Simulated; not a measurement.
Reaction (ligand exchange at the Si–O bond): `C[SiH]([AlH2])O[SiH3]` + NH₃ → `C[SiH](N)[AlH2]` + silanol

Computed with an electronic-structure code on PBE0-D4/def2-TZVP structures; ΔE is electronic, products minus reactants. CCSD(T)/CBS is the MP2 limit (def2-TZVPP, def2-QZVPP) plus CCSD(T) − MP2 in def2-TZVPP, frozen cores. This one scheme is used for every species. DFT in def2-TZVPP. B3LYP here is the variant with VWN-RPA as its local correlation; programs differ in this. Each species was taken in one conformer, which may not be the lowest.

`C[SiH]([AlH2])O[SiH3]`:

Cartesian coordinates in Å:
```
C 0.543 -0.493 -1.797
Si -0.441 0.267 -0.395
Al -0.507 2.734 -0.449
O 0.185 -0.238 1.051
Si 0.219 -1.497 2.089
H 0.125 -0.187 -2.760
H 0.511 -1.584 -1.746
H 1.590 -0.181 -1.768
H -1.838 -0.271 -0.501
H -0.201 3.617 0.838
H -0.885 3.482 -1.804
H -1.160 -1.989 2.355
H 1.022 -2.617 1.527
H 0.837 -1.044 3.359
```

NH₃:

Z-matrix (Å, degrees):
```
N
H 1 1.013
H 1 1.013 2 107.1
H 1 1.013 2 107.1 3 -114.5
```

`C[SiH](N)[AlH2]`:

Cartesian coordinates in Å:
```
C -1.343 -1.036 0.379
Si -0.039 -0.024 -0.534
N -0.406 1.658 -0.716
Al 2.179 -0.155 0.529
H -1.467 -0.698 1.411
H -2.312 -0.955 -0.121
H -1.065 -2.094 0.399
H 0.017 -0.590 -1.918
H -0.203 2.305 0.028
H -1.205 1.963 -1.251
H 3.090 -1.458 0.439
H 2.754 1.084 1.353
```

`O[SiH3]`:

Z-matrix (Å, degrees):
```
Si
O 1 1.648
H 1 1.489 2 111.7
H 1 1.489 2 111.7 3 120.9
H 1 1.481 2 105.9 3 -119.6
H 2 0.957 1 117.9 3 -60.5
```

Is it downhill or uphill in electronic energy at CCSD(T)/CBS, and by how much? (An estimate is asked.)

The program gave: Uphill: ΔE = +0.66 eV.

What do these levels give: PBE-D4, B3LYP-D4, ωB97X-V, ωB97M-V, B2PLYP, PBE, r2SCAN, PBE0, B3LYP, CCSD/def2-TZVPP, CCSD(T)/def2-TZVPP, MP2/def2-QZVPP? (Estimate.)

The calculation gave: PBE-D4 0.59, B3LYP-D4 0.69, ωB97X-V 0.65, ωB97M-V 0.64, B2PLYP 0.65, PBE 0.55, r2SCAN 0.63, PBE0 0.58, B3LYP 0.64, CCSD/def2-TZVPP 0.67, CCSD(T)/def2-TZVPP 0.66, MP2/def2-QZVPP 0.66 eV.

Largest T1 diagnostic among the species: 0.011.

The D4 term adds +0.05 eV with B3LYP and +0.03 eV with PBE0; it sums over pairs of atoms, weighted by their polarisabilities, and B3LYP, whose exchange is more repulsive, gets the larger term. In def2-TZVPP, CCSD(T) changes the Hartree–Fock value by −0.07 eV (the triples alone add −0.01 eV) and MP2 changes it by −0.09 eV.

Wall times of runs on species here (4 to 14 atoms): PBE-D4/def2-TZVPP single point (4 runs), 1.1 to 3.2 s each on 2 to 4 threads; B97M-V/def2-TZVPP single point (2 runs), 1.2 to 3.5 s each on 2 threads; wB97X-V/def2-TZVPP single point (4 runs), 1.9 to 11 s each on 2 to 4 threads; CCSD(T)/def2-QZVPP single point, 10 s on 2 threads; MP2/def2-QZVPP single point (3 runs), 4.3 to 32 s each on 2 to 4 threads; CCSD(T)/def2-TZVPP single point (4 runs), 1.6 s to 13 min each on 2 to 4 threads. They ran on various AMD EPYC and Arm Neoverse processors (where recorded). Some hosts were shared with other jobs. The program was a development build.
